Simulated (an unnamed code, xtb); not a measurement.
One start relaxed at several levels (xtb for GFN2-xTB, else the unnamed code in def2-TZVP; the unnamed code runs unrestricted): B7, start arrangement: planar ring.

```xyz
7

B     -0.1021     1.4238    -1.3069
B     -1.5005     1.1484    -0.4185
B     -1.7690     0.0082     0.7850
B     -0.7053    -1.1381     1.3974
B      0.8894    -1.4275     0.9575
B      1.8144    -0.6419    -0.2033
B      1.3731     0.6271    -1.2112
```
Charge 0, spin multiplicity 2.

The start has about D7h symmetry, which a relaxation tends to keep; saddle points are then followed down their imaginary modes, and whether a run stops on one can hang on numerical noise. Bonds are judged by distance (1.2 times the sum of covalent radii, 1.32 for bridging hydrogen, 1.5 where pieces are held stiffly; atoms across a flat four-ring of two O, N, S or halogen bridges, and doubly bridged s-block atoms, are not joined).

The multiplicity alone is fixed; the levels may sit in different spatial states.

| level | first stationary point | lowering from it (kcal/mol) | final structure | point group | B–B bonds (Å) | lowest mode (cm⁻¹) | rough cost (core-s, shared machine) |
|---|---|---|---|---|---|---|---|
| GFN2-xTB | saddle of order 2, 46i, 46i cm⁻¹ | 0.4 | network as at the start; planar, 7 bonds (7 B with 2 neighbours) | Cs | 1.493 to 1.534 | 26 | - |
| PBE0-D3(BJ) | minimum | 0.0 | planar, 11 bonds (2 B with 2 neighbours, 2 B with 3 neighbours, 3 B with 4 neighbours) | C2v | 1.491 to 1.794 | 53 | 2000 |

The multiplicity was held at 2; other spin states were not compared, and one may lie lower.
GFN2-xTB: This xTB method has no spin polarisation; the multiplicity only sets the occupations.
PBE0-D3(BJ): Another start of this set ends 28.3 kcal/mol lower at this level (three-dimensional, 12 bonds (6 B with 3 neighbours, 1 B with 6 neighbours); C2v).
PBE0-D3(BJ): <S²> is 0.95 against 0.75 for a pure state.
